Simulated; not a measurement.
`NBC(N)S` → B• + C• + 7 H• + 2 N• + S•  (atomization)

Program: an electronic-structure code. Geometries: PBE0-D4/def2-TZVP. ΔE: electronic, gas phase. CCSD(T)/CBS is the MP2 limit (def2-TZVPP, def2-QZVPP) plus CCSD(T) − MP2 in def2-TZVPP, frozen cores. This one scheme is used for every species, atoms too. DFT in def2-TZVPP. B3LYP here is the variant with VWN-RPA as its local correlation; programs differ in this. Open shells (•) are unrestricted, without spin–orbit coupling. Spin–orbit coupling would lower the free atoms: a little for B, C, S. Each species was taken in one conformer, which may not be the lowest.

```json
{"level": "B3LYP-D4", "ΔE (kcal/mol)": "1034.9", "difference from CCSD(T)/CBS": "8.7"}
{"level": "BHLYP-D4", "ΔE (kcal/mol)": "1000.9", "difference from CCSD(T)/CBS": "-25.3"}
{"level": "CAM-B3LYP-D4", "ΔE (kcal/mol)": "1037.4", "difference from CCSD(T)/CBS": "11.2"}
{"level": "ωB97X-V", "ΔE (kcal/mol)": "1034.0", "difference from CCSD(T)/CBS": "7.8"}
{"level": "B2PLYP", "ΔE (kcal/mol)": "1019.0", "difference from CCSD(T)/CBS": "-7.2"}
{"level": "PBE-QIDH", "ΔE (kcal/mol)": "1019.9", "difference from CCSD(T)/CBS": "-6.3"}
{"level": "LC-ωPBE", "ΔE (kcal/mol)": "1025.0", "difference from CCSD(T)/CBS": "-1.2"}
{"level": "HF/def2-SVP", "ΔE (kcal/mol)": "723.1", "difference from CCSD(T)/CBS": "-303.1"}
{"level": "MP2/def2-SVP", "ΔE (kcal/mol)": "969.8", "difference from CCSD(T)/CBS": "-56.4"}
{"level": "CCSD/def2-SVP", "ΔE (kcal/mol)": "950.0", "difference from CCSD(T)/CBS": "-76.2"}
{"level": "HF/def2-TZVPP", "ΔE (kcal/mol)": "717.7", "difference from CCSD(T)/CBS": "-308.5"}
{"level": "MP2/def2-TZVPP", "ΔE (kcal/mol)": "1009.6", "difference from CCSD(T)/CBS": "-16.6"}
{"level": "SCS-MP2/def2-TZVPP", "ΔE (kcal/mol)": "1010.1", "difference from CCSD(T)/CBS": "-16.1"}
{"level": "CCSD/def2-TZVPP", "ΔE (kcal/mol)": "978.8", "difference from CCSD(T)/CBS": "-47.4"}
{"level": "MP2/def2-QZVPP", "ΔE (kcal/mol)": "1027.8", "difference from CCSD(T)/CBS": "1.6"}
{"level": "CCSD/CBS(def2)", "ΔE (kcal/mol)": "1009.6", "difference from CCSD(T)/CBS": "-16.6"}
{"level": "CCSD(T)/CBS", "ΔE (kcal/mol)": "1026.2", "difference from CCSD(T)/CBS": "0"}
```

Largest T1 diagnostic among the species: 0.014.

The D4 term adds +9.3 kcal/mol with B3LYP and +4.9 kcal/mol with PBE0; it sums over pairs of atoms, weighted by their polarisabilities, and B3LYP, whose exchange is more repulsive, gets the larger term. From r2SCAN to r2SCAN0 (25 % exact exchange), in def2-TZVPP and without D4, ΔE moves by −16.6 kcal/mol: exact exchange takes away binding that semilocal exchange gives to molecules. At CCSD(T), def2-SVP lies −65.0 kcal/mol from the extrapolated value and def2-TZVPP −30.8 kcal/mol: correlation converges slowly with the basis, and small sets miss more of it in the bonded molecule than in its fragments.

For atomizations the MP2-based limit and the directly extrapolated one differ by several kJ/mol either way, and by 10 to 25 for some Ge, Se and Sn compounds, so smaller differences from it don't rank the levels.

Wall times of runs on species here (12 atoms): LC-wPBE/def2-TZVPP single point, 2.8 s; BHLYP-D4/def2-TZVPP single point, 3.3 s; B3LYP-D4/def2-TZVPP single point, 4.9 s; wB97X-V/def2-TZVPP single point, 8 s; PBE0-D4/def2-TZVP relaxation, 43 s; CCSD(T)/def2-TZVPP single point, 2.9 min. They ran on 4 threads (processor not recorded). The program was a development build.
